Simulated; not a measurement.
A set of 12 reactions (ligand exchange), with CCSD(T)/CBS values in kJ/mol:

```
                                                                               reaction      ΔE
`C[N]1[AlH][CH]1[SiH3]` + `[OH][GeH2][OH]` → `[OH][GeH2][O][SiH3]` + `C[N]1[CH2][AlH]1`   -98.5
        `C[S][Al]([OH])[SiH3]` + `[OH][Cd][OH]` → `[OH][Cd][O][SiH3]` + `C[S][AlH][OH]`   -96.0
                 `[CH3][W]([NH2])(=[O])=[S]` + CH₃OH → `C[O][W]([NH2])(=[O])=[S]` + CH₄  -114.0
                                `C[NH][Al]([F])[Cl]` + HBr → `C[NH][Al]([F])[Br]` + HCl    -0.9
                                                 `COB(C)O` + `OCF` → `CB(O)OCF` + CH₃OH     8.1
                                                     `NB[SeH]` + `OCF` → `NBOCF` + H₂Se   -49.5
                              `[OH][Al]([Cl])[Cl]` + H₂Se → `[Cl][Al]([Cl])[SeH]` + H₂O    10.2
               `[CH3][AlH][O][SiH2]O` + `CC(O)=S` → `CC(=S)O[SiH2]O` + `[CH3][AlH][OH]`    57.3
                                `C=N[CH2][GeH3]` + `NB(O)F` → `NB(F)[O][GeH3]` + `C=NC`   -51.2
                                               `CO[Si]C` + `CNC` → `C[Si]N(C)C` + CH₃OH    12.8
                                         `B[SiH](O)C=O` + CH₃OH → `CO[SiH](O)C=O` + BH₃  -131.3
                                       `OC[SiH2][SbH2]` + HBr → `OC[SiH2]Br` + `[SbH3]`   -59.6
```

Computed with an electronic-structure code on PBE0-D4/def2-TZVP structures; ΔE is electronic, products minus reactants. CCSD(T)/CBS is the MP2 limit (def2-TZVPP, def2-QZVPP) plus CCSD(T) − MP2 in def2-TZVPP, frozen cores. This one scheme is used for every species. DFT in def2-TZVPP. B3LYP here is the variant with VWN-RPA as its local correlation; programs differ in this. Elements past krypton have def2 core potentials. For Br, Cd, Ge, Sb, Se, W outer-core shells are correlated without core-valence functions, which leaves a few kJ/mol of doubt a bond. Scalar relativity is left out up to krypton. Each species was taken in one conformer, which may not be the lowest.

Problem. Give the mean, mean absolute and largest difference (level minus CCSD(T)/CBS, kJ/mol) for: PBE-D4, ωB97M-V, B2PLYP, r2SCAN, PBE0, B3LYP, HF/def2-TZVPP, MP2/def2-TZVPP, SCS-MP2/def2-TZVPP, CCSD(T)/def2-TZVPP, HF/def2-QZVPP, HF/CBS(def2), MP2/CBS(def2), CCSD/CBS(def2). (An estimate is asked.)

Solution. The program gave:
| level | mean | mean absolute | largest |
| --- | --- | --- | --- |
| PBE-D4 | 6.8 | 9.1 | 29.5 |
| ωB97M-V | -1.1 | 3.9 | 7.1 |
| B2PLYP | -1.7 | 6.0 | -11.2 |
| r2SCAN | 1.2 | 4.7 | -13.0 |
| PBE0 | 4.4 | 4.8 | 19.6 |
| B3LYP | 0.2 | 6.9 | 13.6 |
| HF/def2-TZVPP | -8.6 | 17.3 | -37.0 |
| MP2/def2-TZVPP | -2.6 | 3.6 | -11.5 |
| SCS-MP2/def2-TZVPP | -3.9 | 6.0 | -17.0 |
| CCSD(T)/def2-TZVPP | -0.7 | 2.1 | 6.5 |
| HF/def2-QZVPP | -8.8 | 18.0 | -38.3 |
| HF/CBS(def2) | -8.8 | 18.1 | -38.4 |
| MP2/CBS(def2) | -1.9 | 3.2 | -9.2 |
| CCSD/CBS(def2) | -0.5 | 2.4 | -4.4 |

The largest T1 diagnostic in the set is 0.022, for `[CH3][W]([NH2])(=[O])=[S]` (customary mark 0.02).

CCSD(T)/CBS is a level of theory with its own doubt, and the functionals carry their triple-zeta basis error, so these figures describe this set and don't rank the functionals.

Wall times of runs on species here (2 to 14 atoms): PBE-D4/def2-TZVPP single point (42 runs), 0.25 to 8 s each on 2 to 4 threads, plus one NVIDIA H100 GPU for 2 of the runs; CCSD(T)/def2-QZVPP single point (8 runs), 0.95 to 87 s each on 2 threads; B97M-V/def2-TZVPP single point (33 runs), 0.55 to 75 s each on 2 to 4 threads, plus one NVIDIA H100 GPU for one of the runs; MP2/def2-QZVPP single point (34 runs), 1.9 to 37 s each on 2 to 4 threads, plus one NVIDIA H100 GPU for 2 of the runs; PBE0-D4/def2-TZVP relaxation (42 runs), 0.65 s to 2.5 min each on 2 to 4 threads, plus one NVIDIA H100 GPU for 2 of the runs; PBE0-D4/def2-TZVP vibrational analysis (33 runs), 0.8 s to 4.5 min each on 2 to 4 threads, plus one NVIDIA H100 GPU for one of the runs. They ran on various AMD EPYC, Arm Neoverse and Intel Xeon processors (where recorded). Some hosts and some GPUs were shared with other jobs. The program was a development build.
